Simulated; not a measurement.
Neutral dubnium inside a hard spherical wall (all orbitals vanish at R), configuration held at [Rn] 5f14 6d3 7s2 and not refilled when levels cross. All-electron calculation, scalar-relativistic Kohn-Sham, PBEsol, spin-polarised, spherical densities, point nucleus; open shells are filled with parallel spins first (spin-orbit coupling, left out, can overturn this in heavy ions). Program: a radial shooting solver on a logarithmic mesh with Libxc functionals. Eigenvalues in eV for spin up, with the zero of energy where the potential of the charges vanishes at infinity; a dash marks a level that is unbound or too diffuse for the functional's potential to be trusted. A positive occupied level is held by the wall or, in an anion where self-interaction has pushed it up, behind a barrier. The pressure on the wall is -dE/dV.

R (bohr),E (hartree),kinetic (hartree),e(6p),e(5f),e(7s),e(6d),"e(7p, empty)","e(7d, empty)",pressure (GPa)
free,-39510.6618,50209.730,-37.164,-23.280,-6.953,-3.467,-1.365,-,0
20,-39510.6618,50209.730,-37.164,-23.280,-6.953,-3.467,-1.364,-,< 0.0001
15,-39510.6618,50209.730,-37.164,-23.279,-6.953,-3.466,-1.359,1.254,< 0.0001
12,-39510.6618,50209.730,-37.157,-23.272,-6.948,-3.461,-1.321,1.957,0.000988
8,-39510.6565,50209.776,-36.876,-22.982,-6.740,-3.217,-0.690,5.279,0.228
7,-39510.6445,50209.865,-36.470,-22.560,-6.418,-2.862,0.045,7.601,0.976
4,-39509.9653,50213.115,-29.431,-14.864,2.799,4.634,16.535,38.871,137
3.5,-39509.2530,50216.202,-25.677,-10.571,10.301,9.579,28.709,57.424,397
2.5,-39502.9598,50242.759,-5.373,11.478,61.393,38.729,101.47,153.54,5710
2,-39487.7906,50302.417,30.488,44.042,154.98,89.355,219.99,295.20,32000

Time and hardware: 10 timed runs behind this took 0.3 to 0.4 s of wall time each (median 0.32 s), on one thread (processor not recorded).
